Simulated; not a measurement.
Reactions of C$_{2}$H$_{6}$O$_{2}$ (`COCO`).

Gas-phase electronic energies from the program, PBE0-D4/def2-TZVP geometries. CBS: MP2 limit from def2 TZ/QZ plus the TZ coupled-cluster correction, frozen cores. Small cases extrapolate CCSD(T) itself. No spin–orbit coupling; open shells (•) take unrestricted orbitals. Spin–orbit coupling would lower the free atoms: a little for C, O. One conformer a species, not always the lowest.

(1) Order these by ΔE at CCSD(T)/CBS, lowest first. (Estimate.)
A. `COCO` + `N[SiH]([SiH3])S` → `CS[SiH](N)[SiH3]` + `OCO`
B. `COCO` → `OCCO`
C. `COCO` → `[CH2]O`• + `C[O]`•
D. `COCO` + NH₃ → `COCN` + H₂O
E. `COCO` + `BNCO` → `BNC(C)O` + `OCO`
F. `COCO` → `[CH2]` (triplet) + `OCO`
G. `COCO` → 2 C• + 6 H• + 2 O•
H. `COCO` + CH₃SH → `COCSC` + H₂O

Largest T1 diagnostic: 0.019, for `C[O]`•.

Extrapolated directly: `COCO` → `OCCO`; `COCO` + NH₃ → `COCN` + H₂O; `COCO` → `[CH2]` (triplet) + `OCO`; `COCO` → 2 C• + 6 H• + 2 O•.

Answers

(1) E (-0.66 eV), A (-0.36 eV), H (-0.28 eV), B (-0.19 eV), D (-0.05 eV), F (+4.04 eV), C (+4.18 eV), G (+39.23 eV).

Wall-clock times of runs on species here: PBE0-D4/def2-TZVP relaxation (15 runs), 0.8 to 35 s each. They ran on 2 to 4 threads of various AMD EPYC, Arm Neoverse and Intel Xeon processors (where recorded), plus one NVIDIA H100 GPU for one of the runs. Some shared hosts and GPUs; development build.
